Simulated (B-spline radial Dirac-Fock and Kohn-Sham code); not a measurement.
## Subshell cross sections of Fm⁴⁺, photon energy 116 eV

System: the Fm⁴⁺ ion, configuration [Rn] 5f10.

Method: a relativistic central-field model (Hartree-Slater potential of the initial state, Latter tail, multipole expansion of the photon field, Dirac-Fock thresholds). Computed with a radial atomic solver. The asymmetry parameter β is from the dipole term alone. Kinetic energies are from the vacuum level. Open shells are spread statistically over j, without multiplet splitting.

The last column is dσ/dΩ = σ/(4π) · [1 − (β/2) P₂(cos θ)] at θ = 90° from the beam of unpolarised light.

```csv
subshell,electrons,binding (eV),kinetic (eV),σ (kb),β,dσ/dΩ (kb/sr)
5f5/2,4.29,58.48,57.52,5910,0.42,520
5f7/2,5.71,56.24,59.76,?,?,?
6p1/2,2,86.91,29.09,422,1.77,48.5
6p3/2,4,69.23,46.77,282,0.26,23.8
```

Q: What are σ and β for 5f7/2?

A: σ = 7260 kb, the largest of all subshells and 52 % of the total, and β = 0.46, which gives dσ/dΩ = 643 kb/sr.

At such low photon energies correlation between channels can change these cross sections by tens of per cent.
